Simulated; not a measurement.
Br, 35 electrons, occupied as [Ar] 3d10 4s2 4p5. All-electron calculation, Dirac Kohn-Sham, PBE, spin-unpolarised, spherical densities, finite nucleus; open shells fill j = l - 1/2 first; Fermi nuclear charge, rms radius 4.1629 fm. Program: a radial shooting solver on a logarithmic mesh with Libxc functionals.

Radial electron density D(r) = 4 pi r^2 rho(r):

```
   r/bohr * D(r) (the largest magnitude, 51.2, reaches the edge; | marks zero)
 0.001432 |*
 0.001641 |*
  0.00188 | *
 0.002154 | *
 0.002468 | *
 0.002827 |  *
 0.003239 |   *
 0.003711 |    *
 0.004218 |     *
 0.004833 |       *
 0.005537 |        *
 0.006343 |           *
 0.007267 |             *
 0.008326 |                *
 0.009539 |                   *
  0.01093 |                       *
  0.01252 |                           *
  0.01434 |                               *
  0.01643 |                                   *
  0.01883 |                                       *
  0.02157 |                                          *
  0.02471 |                                             *
  0.02831 |                                              *
  0.03244 |                                              *
  0.03687 |                                            *
  0.04224 |                                          *
  0.04839 |                                        *
  0.05544 |                                      *
  0.06352 |                                     *
  0.07277 |                                       *
  0.08338 |                                          *
  0.09552 |                                              *
   0.1094 |                                                   *
   0.1254 |                                                      *
   0.1436 |                                                      *
   0.1646 |                                                  *
   0.1886 |                                            *
    0.216 |                                     *
   0.2475 |                               *
   0.2835 |                             *
   0.3223 |                              *
   0.3692 |                                  *
    0.423 |                                    *
   0.4846 |                                    *
   0.5552 |                                *
   0.6361 |                          *
   0.7288 |                   *
   0.8349 |            *
   0.9566 |        *
    1.096 |      *
    1.256 |     *
    1.439 |    *
    1.648 |    *
    1.888 |   *
    2.163 |  *
    2.478 | *
    2.817 |*
    3.227 |*
    3.697 *
    4.236 *
    4.853 *
     5.56 *
     6.37 *
    7.298 *
```

D(r) has 3 maxima, at r = 0.0299, 0.134, 0.451 bohr, and minima at 0.0625, 0.286 bohr, inside which lie 2.09, 11.04 electrons.

Timing: the calculation behind this took 0.21 s of wall time on one thread (processor not recorded).
